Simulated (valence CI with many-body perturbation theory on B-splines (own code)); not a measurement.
The numbers below are computed, except where a source is named.
# Rg60+: what each term of the Hamiltonian does

Level of theory: relativistic CI+MBPT: five valence electrons over a frozen Dirac-Fock core [Kr] 4d10, radial functions for each j: 7 s, 7 p, 7 d, 7 f, 4 g, 2 h, with the one-electron correlation potential Σ1, the two-electron term Σ2, the three-electron term Σ3, Breit, model QED; selected CI, second order for the rest, scaled by the run's own slope (own B-spline code, finite nucleus).

No measured spectrum was set against this ion. As an estimate, large intervals hold to a few tenths of a per cent, small ones and those within an open d or f shell to about a per cent. Among the levels kept, up to 450 cm⁻¹ of a level comes from second order outside the variational space, and about a tenth of that is noise between levels of different J, which matters for small intervals. Only levels of the ground parity were solved; by the run's estimate the other parity begins above the list, which can be wrong where configurations are misplaced. The start configuration was taken from a lighter ion of the sequence.

Each rung adds one term. CI alone is the Dirac-Coulomb CI over the frozen core; QED comes last and gives the full result, which names the levels. Energies are above (4f5/2^5) J=5/2 on the same rung, in eV.

Levels are named by their leading jj configuration (3d3/2^4 stands for four electrons in 3d with j = 3/2), which in mixed levels can hold well under half, so a name can repeat and another be missing. Letters in brackets count levels of one name in rising energy.

| Level | CI alone | Σ1 | Σ2 | Σ3 | Breit | QED | Full |
| --- | --- | --- | --- | --- | --- | --- | --- |
| (4f5/2^4 4f7/2) J=7/2 [a] | 36.015 | +0.2314 | +0.6021 | +0.0555 | -1.1896 | +0.1447 | 35.859 |
| (4f5/2^4 4f7/2) J=5/2 [a] | 37.730 | +0.2322 | +0.5092 | +0.0350 | -1.0603 | +0.1441 | 37.590 |
| (4f5/2^4 4f7/2) J=3/2 [a] | 38.748 | +0.2328 | +0.5368 | +0.0417 | -1.0308 | +0.1442 | 38.673 |
| (4f5/2^4 4f7/2) J=1/2 | 41.579 | +0.2382 | +0.5127 | -0.0139 | -1.1453 | +0.1466 | 41.317 |
| (4f5/2^4 4f7/2) J=15/2 | 43.515 | +0.2357 | +0.6254 | -0.0390 | -2.7404 | +0.1434 | 41.740 |
| (4f5/2^4 4f7/2) J=9/2 [a] | 44.337 | +0.2430 | +0.4581 | +0.0417 | -1.7635 | +0.1479 | 43.465 |
| (4f5/2^4 4f7/2) J=11/2 [a] | 46.243 | +0.2426 | +0.3839 | +0.0541 | -2.0008 | +0.1465 | 45.070 |
| (4f5/2^4 4f7/2) J=13/2 | 47.543 | +0.2453 | +0.3593 | -0.0003 | -2.4014 | +0.1476 | 45.894 |
| (4f5/2^4 4f7/2) J=7/2 [b] | 49.534 | +0.2551 | +0.2212 | +0.0539 | -1.5518 | +0.1534 | 48.666 |
| (4f5/2^4 4f7/2) J=9/2 [b] | 53.131 | +0.2572 | +0.0245 | +0.0540 | -1.7205 | +0.1525 | 51.898 |
| (4f5/2^4 4f7/2) J=5/2 [b] | 54.826 | +0.2526 | -0.1672 | +0.2007 | -1.1627 | +0.1489 | 54.099 |
| (4f5/2^4 4f7/2) J=11/2 [b] | 57.416 | +0.2609 | -0.1416 | +0.1609 | -1.8933 | +0.1529 | 55.955 |
| (4f5/2^4 4f7/2) J=3/2 [b] | 57.691 | +0.2524 | -0.4090 | +0.3206 | -1.1436 | +0.1475 | 56.859 |
| (4f5/2^4 4f7/2) J=7/2 [c] | 71.834 | +0.2768 | -0.6568 | +0.2133 | -1.1660 | +0.1569 | 70.659 |
| (4f5/2^3 4f7/2^2) J=9/2 [a] | 76.161 | +0.4590 | +1.100 | +0.0738 | -2.3978 | +0.2846 | 75.682 |
| (4f5/2^3 4f7/2^2) J=5/2 [a] | 77.722 | +0.4659 | +1.056 | +0.0247 | -2.1278 | +0.2882 | 77.429 |
| (4f5/2^3 4f7/2^2) J=15/2 [a] | 80.123 | +0.4683 | +1.202 | +0.0196 | -3.6902 | +0.2889 | 78.412 |
| (4f5/2^3 4f7/2^2) J=7/2 [a] | 79.025 | +0.4568 | +0.9089 | +0.0793 | -2.2085 | +0.2815 | 78.543 |
| (4f5/2^3 4f7/2^2) J=3/2 [a] | 79.448 | +0.4684 | +1.090 | +0.0530 | -2.1659 | +0.2891 | 79.183 |
| (4f5/2^3 4f7/2^2) J=11/2 [a] | 80.426 | +0.4721 | +1.062 | +0.0605 | -2.9403 | +0.2910 | 79.371 |
| (4f5/2^3 4f7/2^2) J=1/2 | 79.676 | +0.4637 | +1.041 | +0.0278 | -2.0137 | +0.2858 | 79.481 |
| (4f5/2^3 4f7/2^2) J=13/2 [a] | 81.799 | +0.4732 | +1.026 | +0.0426 | -3.3088 | +0.2911 | 80.323 |
| (4f5/2^3 4f7/2^2) J=17/2 [a] | 82.766 | +0.4688 | +1.154 | +0.0247 | -4.1640 | +0.2878 | 80.537 |
| (4f5/2^3 4f7/2^2) J=5/2 [b] | 82.679 | +0.4608 | +0.7714 | +0.0761 | -2.1118 | +0.2821 | 82.157 |
| (4f5/2^3 4f7/2^2) J=7/2 [b] | 84.432 | +0.4750 | +0.9564 | +0.0712 | -2.6690 | +0.2907 | 83.556 |
| (4f5/2^3 4f7/2^2) J=9/2 [b] | 85.017 | +0.4716 | +0.7783 | +0.0844 | -2.7172 | +0.2883 | 83.922 |
| (4f5/2^3 4f7/2^2) J=15/2 [b] | 86.921 | +0.4758 | +0.9359 | +0.0136 | -3.8524 | +0.2900 | 84.784 |
| (4f5/2^3 4f7/2^2) J=21/2 | 88.323 | +0.4739 | +1.067 | +0.0524 | -5.3954 | +0.2883 | 84.809 |
| (4f5/2^3 4f7/2^2) J=19/2 | 88.039 | +0.4771 | +1.042 | +0.0275 | -4.8956 | +0.2905 | 84.980 |
| (4f5/2^3 4f7/2^2) J=3/2 [b] | 85.810 | +0.4690 | +0.7240 | +0.0647 | -2.1698 | +0.2860 | 85.184 |
| (4f5/2^3 4f7/2^2) J=9/2 [c] | 86.729 | +0.4772 | +0.8982 | +0.0691 | -2.8756 | +0.2912 | 85.589 |

The middle columns are the shifts that each term adds.

(1) How does the ionisation energy move along the ladder, and which term matters most?

## Answers

(1) CI alone 3809.9, + Σ1 3813.8, + Σ2 3829.2, + Σ3 3829.3, + Breit 3826.6, + QED 3826.9 eV. The largest step is Σ2, 15.4 eV.

Cost: the run behind this needed 6.4 min of wall time on one thread of Intel Xeon at 2.3 GHz. The host was shared, so the time is rough.
